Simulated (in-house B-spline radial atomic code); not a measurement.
Inner-shell binding energies (edges) and X-ray emission energies of free atoms and ions, as differences of relaxed hole-state energies with first-order Breit, QED and recoil terms, without correlation or multiplet splittings, in NIST's listed ground configurations. For neutral atoms such line energies lie within some 1 to 5 eV of tabulated X-ray lines (up to 20 eV for the heaviest). Removing outer electrons raises all edges nearly alike, so lines move far less than edges. K = 1s, L2 = 2p1/2, L3 = 2p3/2, M3 = 3p3/2, M4 = 3d3/2, M5 = 3d5/2. A dash marks a subshell that is part filled or wasn't run, or a line left out. Computed with an all-electron radial atomic-structure program (B-spline basis): Dirac-Hartree-Fock, average of the configuration, finite nuclei.

```tsv
ion	configuration	L3 edge (eV)	M5 edge (eV)	K-M3 (eV)	L3-M5 (eV)	L2-M4 (eV)
Cf	[Rn] 5f10 7s2	19909.9	4253.48	129809	15656.4	20621.8
Cf+	[Rn] 5f10 7s1	19917	4260.57	-	15656.4	20621.9
Cf2+	[Rn] 5f10	19925.1	4268.67	129809	15656.5	20621.9
Cf3+	[Rn] 5f9	19942.4	4286.24	129809	15656.2	20621.5
```

Run times: 27 timed runs behind this took 1.2 to 3.3 s of wall time each (median 2.1 s), on one thread (processor not recorded).
